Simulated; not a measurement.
Two members of one family (Series AsX3), computed with an electronic-structure code in the gas phase. The two geometries come from different levels. Binding counts from free atoms in the multiplicity of their measured ground term, without zero-point energy. The structures are stationary points that may keep the symmetry of their start.

First: AsH3 (singlet, charge 0, PBE-D4/def2-TZVP geometry).

```xyz
4

As    0.2186   -0.5947   -0.1538
H     1.1037    0.6549   -0.0438
H    -0.4920   -0.2428    1.1609
H    -0.8303    0.1826   -0.9633
```

| level | HOMO (eV) | LUMO (eV) | gap (eV) | binding per atom (eV) |
| --- | --- | --- | --- | --- |
| revPBE-D4/def2-TZVP | -6.72 | -0.22 | 6.50 | 2.34 |
| BLYP-D4/def2-TZVP | -6.65 | -0.21 | 6.44 | 2.43 |
| r2SCANh-D4/def2-TZVP | -7.46 | 0.30 | 7.76 | 2.37 |
| LC-ωPBE/def2-TZVP | -10.54 | 2.83 | 13.37 | 2.30 |
| ωB97M-V/def2-TZVP | -10.07 | 2.51 | 12.58 | 2.38 |

Second: AsMe3 (singlet, charge 0, B3LYP-D4/def2-SVP geometry).

```
atom   x (Å)   y (Å)   z (Å)
 As1   0.491   0.926  -0.039
  C2  -1.491   0.844   0.012
  H3  -1.857   1.387   0.896
  H4  -1.851  -0.195   0.052
  H5  -1.901   1.333  -0.886
  C6   0.815  -0.315   1.474
  H7   0.228  -1.241   1.369
  H8   0.542   0.180   2.418
  H9   1.885  -0.569   1.516
 C10   0.743  -0.404  -1.491
 H11   1.809  -0.662  -1.569
 H12   0.424   0.035  -2.448
 H13   0.163  -1.321  -1.302
```

Question: Estimate the same table for the second.

Answer: 
```tsv
level	HOMO (eV)	LUMO (eV)	gap (eV)	binding per atom (eV)
revPBE-D4/def2-TZVP	-5.40	0.34	5.75	3.70
BLYP-D4/def2-TZVP	-5.34	0.31	5.66	3.71
r2SCANh-D4/def2-TZVP	-6.07	0.90	6.97	3.70
LC-ωPBE/def2-TZVP	-9.09	3.19	12.29	3.68
ωB97M-V/def2-TZVP	-8.68	2.56	11.23	3.72
```

Cost: 15 timed runs behind this (inputs of 4 to 13 atoms) needed 0.25 to 14 s of wall time each (median 2.4 s), on 2 threads of Intel Xeon 6975P-C or Intel Xeon Platinum 8375C. Among them: revPBE-D4/def2-TZVP single point (2 runs, 4 to 13 atoms), 0.25 to 2.4 s each; B3LYP-D4/def2-SVP relaxation (13 atoms), 14 s. The times give a sense of scale, and aren't a controlled comparison. The hosts were shared, so the times are rough. The program was a development build.
